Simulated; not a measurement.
Reaction (isomerisation): `[CH3][Al]([OH])[CH2]Cl` → `C[CH2][Al]([OH])[Cl]`

Calculated with an electronic-structure code (gas phase, PBE0-D4/def2-TZVP geometries, no zero-point term in ΔE). CBS: MP2 limit from def2 TZ/QZ plus the TZ coupled-cluster correction, frozen cores. Functionals use def2-TZVPP. B3LYP here is the variant with VWN-RPA as its local correlation; programs differ in this. Each species was taken in one conformer, which may not be the lowest. Close contacts that the SMILES don't draw, and that count in the energies: Cl···Al 2.60 Å in `[CH3][Al]([OH])[CH2]Cl`.

`[CH3][Al]([OH])[CH2]Cl`:

```xyz
11

C    -1.573   -0.535   -0.474
Al    0.136   -0.182    0.384
O     0.458   -0.512    2.021
C     1.663    0.556   -0.580
Cl    0.895    2.207   -0.302
H    -2.413   -0.193    0.137
H    -1.643   -0.035   -1.444
H    -1.715   -1.607   -0.644
H    -0.217   -0.743    2.655
H     2.637    0.593   -0.097
H     1.772    0.452   -1.656
```

`C[CH2][Al]([OH])[Cl]`:

```xyz
11

C    -1.005    1.236    0.559
C     0.054    0.687   -0.396
Al    0.585   -1.158   -0.115
O     1.755   -1.868   -1.106
Cl   -0.265   -2.327    1.418
H    -0.672    1.196    1.599
H    -1.934    0.663    0.505
H    -1.250    2.278    0.334
H     0.966    1.296   -0.353
H    -0.284    0.770   -1.437
H     2.050   -2.772   -1.008
```

(1) Is it downhill or uphill in electronic energy at CCSD(T)/CBS, and by how much? (An estimate is asked.)

(2) What do these levels give: r2SCAN-D4, B3LYP-D4, ωB97X-V, ωB97M-V, B2PLYP, r2SCAN, HF/def2-TZVPP, MP2/def2-TZVPP, SCS-MP2/def2-TZVPP, CCSD/def2-TZVPP, MP2/def2-QZVPP, SCS-MP2/def2-QZVPP? (Best estimate.)

Largest T1 diagnostic among the species: 0.011.

## Answers

(1) The calculation gave: Downhill: ΔE = -43.1 kcal/mol.

(2) Computed: r2SCAN-D4 -42.3, B3LYP-D4 -42.5, ωB97X-V -43.0, ωB97M-V -42.4, B2PLYP -43.3, r2SCAN -42.3, HF/def2-TZVPP -47.0, MP2/def2-TZVPP -44.3, SCS-MP2/def2-TZVPP -44.1, CCSD/def2-TZVPP -44.0, MP2/def2-QZVPP -44.3, SCS-MP2/def2-QZVPP -44.2 kcal/mol.

From PBE to PBE0 (25 % exact exchange), in def2-TZVPP and without D4, ΔE moves by −1.9 kcal/mol. In def2-TZVPP, CCSD(T) changes the Hartree–Fock value by +3.9 kcal/mol (the triples alone add +0.9 kcal/mol) and MP2 changes it by +2.7 kcal/mol.

Wall times of runs on species here (11 atoms): PBE0-D4/def2-TZVPP single point (2 runs), 2.2 to 3 s each; B3LYP-D4/def2-TZVPP single point (2 runs), 3.1 to 4.8 s each; wB97M-V/def2-TZVPP single point (2 runs), 6.5 to 11 s each; B97M-V/def2-TZVPP single point, 9 s; PBE0-D4/def2-TZVP relaxation (2 runs), 28 to 62 s each; PBE0-D4/def2-TZVP vibrational analysis, 2.5 min. They ran on 4 threads of Arm Neoverse V2 or Intel Xeon Platinum 8488C. The hosts were shared, and the program was a development build.
